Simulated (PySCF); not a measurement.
Predicted microwave data (CAM-B3LYP/def2-SVPD in PySCF (dipole) on a GFN2-xTB geometry, gas phase) for one isomer of C6H11N:

```
Rotational constants : A = 5431, B = 1374, C = 1242 MHz
Dipole components    : |μa| = 2.47 D, |μb| = 1.03 D, |μc| = 1.46 D
Inertial defect      : -54.15 u·Å²
κ                    : -0.94
```

Task: Which candidate fits, each taken in the one conformer that was computed?
A. `[CH2:1]=[CH:2][CH2:3]/[N:4]=[CH:5]/[CH2:6][CH3:7]` with C1–C2–C3–N4 -130°, C2–C3–N4–C5 121°, N4–C5–C6–C7 124°
B. `[CH3:1][CH2:2][CH2:3][CH2:4][C:5]1=[N:6][CH2:7]1` with C1–C2–C3–C4 179°, C2–C3–C4–C5 -66°, C3–C4–C5–N6 142°
C. `[CH3:1][CH2:2][C:3]1=[CH:4][CH2:5][NH:6][CH2:7]1` with C1–C2–C3–C4 -113°, C3–C4–C5–N6 12°, C4–C5–N6–C7 -20°, C5–N6–C7–C3 20°, C2–C3–C7–N6 169°
D. `[NH:1]=[C:2]1[CH2:3][CH2:4][CH2:5][CH2:6][CH2:7]1` with N1–C2–C3–C4 -126°, C2–C3–C4–C5 -55°, C3–C4–C5–C6 59°, C4–C5–C6–C7 -59°

Result: B. It is CCCCC1=NC1, a near-prolate asymmetric top, point group C1. The candidates at the same level (rigid rotor, commonest isotopes):

```json
{"SMILES": "C=CC/N=C/CC", "A (MHz)": "6379", "B (MHz)": "1082", "C (MHz)": "992.0", "μa (D)": "0.70", "μb (D)": "0.28", "μc (D)": "1.24", "Δ (u·Å²)": "-36.95", "point group": "C1", "rotor": "near-prolate asymmetric top"}
{"SMILES": "CCC1=CCNC1", "A (MHz)": "5942", "B (MHz)": "1756", "C (MHz)": "1516", "μa (D)": "0.92", "μb (D)": "0.66", "μc (D)": "0.95", "Δ (u·Å²)": "-39.41", "point group": "C1", "rotor": "asymmetric top"}
{"SMILES": "N=C1CCCCC1", "A (MHz)": "4205", "B (MHz)": "2548", "C (MHz)": "1794", "μa (D)": "2.07", "μb (D)": "1.38", "μc (D)": "0.62", "Δ (u·Å²)": "-36.80", "point group": "–", "rotor": "asymmetric top"}
{"SMILES": "CCCCC1=NC1", "A (MHz)": "5431", "B (MHz)": "1374", "C (MHz)": "1242", "μa (D)": "2.47", "μb (D)": "1.03", "μc (D)": "1.46", "Δ (u·Å²)": "-54.15", "point group": "C1", "rotor": "near-prolate asymmetric top"}
```

`N=C1CCCCC1` has B 86 % too high; `CCC1=CCNC1` has B 28 % too high; `C=CC/N=C/CC` has B 21 % too low. No structure here is proved a minimum.

Run times: 4 timed runs behind this (TDDFT CAM-B3LYP/def2-SVPD; inputs of 18 atoms) took 50 s to 1.9 min of wall time each, on one thread of Arm Neoverse V1 or Intel Xeon at 2.7 GHz (where recorded). Some hosts were shared, so the times are rough.
